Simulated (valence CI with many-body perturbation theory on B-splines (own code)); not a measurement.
## Bh⁵⁸⁺: key properties

Calculated by valence CI with perturbative core correlation (CI+MBPT): three valence electrons over a frozen Dirac-Fock core [Kr] 4d10, radial functions for each j: 8 s, 8 p, 9 d, 9 f, 6 g, 3 h, 2 i, with the one-electron correlation potential Σ1 (screened to all orders), the two-electron term Σ2, the three-electron term Σ3, Breit, model QED; selected single and double excitations, second order for the rest, scaled by the run's own slope (own B-spline code, finite nucleus).

The last digits are not significant, and no measured levels were compared; by estimate large intervals hold to a few tenths of a per cent, small ones and those within an open d or f shell to about a per cent. Core correlation moves these levels by up to 10000 cm⁻¹, and in measured spectra 5 to 20 % of such shifts remained as error; rates that hang on mixing are uncertain with them. Only levels of the ground parity were solved; by the run's estimate the other parity begins above the list, which can be wrong where configurations are misplaced. The start configuration was taken from a lighter ion of the sequence.

Levels are named by their leading jj configuration (3d3/2^4 stands for four electrons in 3d with j = 3/2), which in mixed levels can hold well under half, so a name can repeat and another be missing.

Rates and lifetimes use the calculated energies. Strong lines usually hold to 10 to 20 %, long lifetimes can be off by a factor of two.

Q: What is the ground level?

A: (4f5/2^3) J=9/2, composition 56 % 4f³ ⁴I° + 35 % 4f³ ²H° + 7 % 4f³ ²G°, g = 0.818.

Q: What is the ionisation energy?

A: 3569 eV.

Q: Name the longest-lived excited levels whose lifetime is computed, and their main decay.

A: (4f5/2^3) J=5/2 at 15.60 eV lives 22.7 ms, mostly by M1 to (4f5/2^3) J=3/2. The lifetime of (4f5/2^3) J=3/2 is too uncertain to give, and may be longer.

Q: How well does LS coupling describe the low levels?

A: Among the lowest 20 levels the leading LS term, summed over configurations, holds 50 % on average. For single configurations the figures are 50 % in LS and 98 % in jj coupling. Terms mix most in the J = 3/2 level at 41.38 eV, where the leading one holds 34 %.

The calculation behind this took 85 s (wall time) on one thread of Intel Xeon at 2.3 GHz. The host was shared with other jobs, which can slow a run.
